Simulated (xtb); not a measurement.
C2H10OSi3, SMILES O=C[Si@H]([SiH3])C[SiH3]. All values are semi-empirical tight-binding results from xtb (GFN2-xTB unless named), good for trends rather than for accurate numbers. Coordinates come from a GFN2-xTB optimisation. The structure was generated by enumeration; whether it is a known compound was not checked. Other conformers were not sampled.

orbital gap: 2.37 eV
dipole moment: 2.46 D
zero-point energy: 62.7 kcal/mol
G − E(el) at 298.15 K (modified RRHO): 38.9 kcal/mol
static polarisability (D4 model): 113.4 bohr³
solvation energy, GFN2-xTB/ALPB(water): -1.7 kcal/mol
solvation energy, GFN2-xTB/ALPB(chcl3): -7.2 kcal/mol
